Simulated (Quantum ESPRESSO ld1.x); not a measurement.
Values are calculated unless marked as measured or tabulated.
Task: The plutonium ion Pu+, 93 electrons, occupied as [Rn] 5f6 7s1 (the NIST ground configuration). Level of theory: scalar-relativistic Kohn-Sham, LDA (Slater exchange, VWN5 correlation), spin-polarised, spherical densities, point nucleus; open shells are filled with parallel spins first (ld1.x of Quantum ESPRESSO 7.5). Some entries of the table are withheld. Estimate them.

orbital  occ.  eigenvalue (eV)  <r> (bohr)  <r^2> (bohr^2)
1s up       1          -122326     0.01321       0.0002458
1s down     1          -122326     0.01321       0.0002458
2s up       1         -23065.2     0.05545        0.003664
2s down     1         -23065.1     0.05545        0.003664
2p up       3         -19005.5     0.05201        0.003318
2p down     3         -19005.5     0.05201        0.003318
3s up       1         -5866.72      0.1432         0.02348
3s down     1         -5866.17      0.1431         0.02348
3p up       3         -4746.72      0.1480         0.02542
3p down     3         -4746.14      0.1480         0.02542
3d up       5         -3810.25      0.1347         0.02120
3d down     5         -3809.78      0.1347         0.02119
4s up       1         -1515.91      0.3093          0.1079
4s down     1         -1515.49      0.3093          0.1079
4p up       3         -1150.58      0.3343          0.1269
4p down     3         -1150.19      0.3343          0.1268
4d up       5         -795.358      0.3464          0.1380
4d down     5         -794.933      0.3464          0.1379
4f up       7         -422.646      0.3406          0.1355
4f down     7         -422.052      0.3404          0.1354
5s up       1         -343.999      0.6392          0.4566
5s down     1         -342.102      0.6379          0.4548
5p up       3         -229.724      0.7217          0.5846
5p down     3         -227.309      0.7198          0.5816
5d up       5         -113.024      0.8449          0.8109
5d down     5         -110.101      0.8424          0.8066
6s up       1         -56.5327       1.412           2.228
6s down     1         -53.5066       1.422           2.261
6p up       3         -29.6206       1.766           3.518
6p down     3         -27.1915       1.791           3.621
7s up       1              (1)         (2)           15.11
5f up       6          -9.2950       1.395           2.458
7s down     0              (3)         (4)           16.43
5f down     0          -6.3524       1.467           2.807

Result: 
(1) 7s up eigenvalue (eV): -9.6142
(2) 7s up <r> (bohr): 3.677
(3) 7s down eigenvalue (eV): -8.4246
(4) 7s down <r> (bohr): 3.826

Cost: the calculation behind this took 1.4 s of wall time on one thread (processor not recorded).
